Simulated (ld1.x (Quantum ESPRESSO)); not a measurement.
Wu–Cohen PAW dataset for sulfur, non-relativistic all-electron reference.

S (Z = 16), PAW, made with ld1.x (Quantum ESPRESSO) 7.5 (Wu–Cohen, non-relativistic). Core [Ne], reference 3s2 3p4. Waves: 3s (bound): rcut 1.35, rcutus 1.50 bohr; 3s channel at -0.2 Ry: rcut 1.35, rcutus 1.50 bohr; 3p (bound): rcut 1.20, rcutus 1.50 bohr; 3p channel at -0.15 Ry: rcut 1.20, rcutus 1.50 bohr. Local part: all-electron potential smoothed inside 1.45 bohr (lloc = -1). Core correction: Bessel-smoothed model core inside 0.90 bohr. Augmentation charge: BESSEL, radius 0.90 bohr.

All-electron outer shells of the reference configuration (Wu–Cohen, non-relativistic, ld1.x):

```
shell  level (eV)  outermost node (bohr)  outermost maximum (bohr)
   2p     -156.48                      –                      0.33
   3s      -17.09                   0.60                      1.42
   3p       -6.99                   0.58                      1.61
```

Problem. Is a potential produced?

Solution. No. ld1.x (Quantum ESPRESSO) 7.5 stopped with "new_paw_hamiltonian: negative rho": the spherical valence density built from the smooth waves and the augmentation charge turned negative at some radius.

The run behind this lasted 0.12 s of wall time on one thread (processor not recorded).
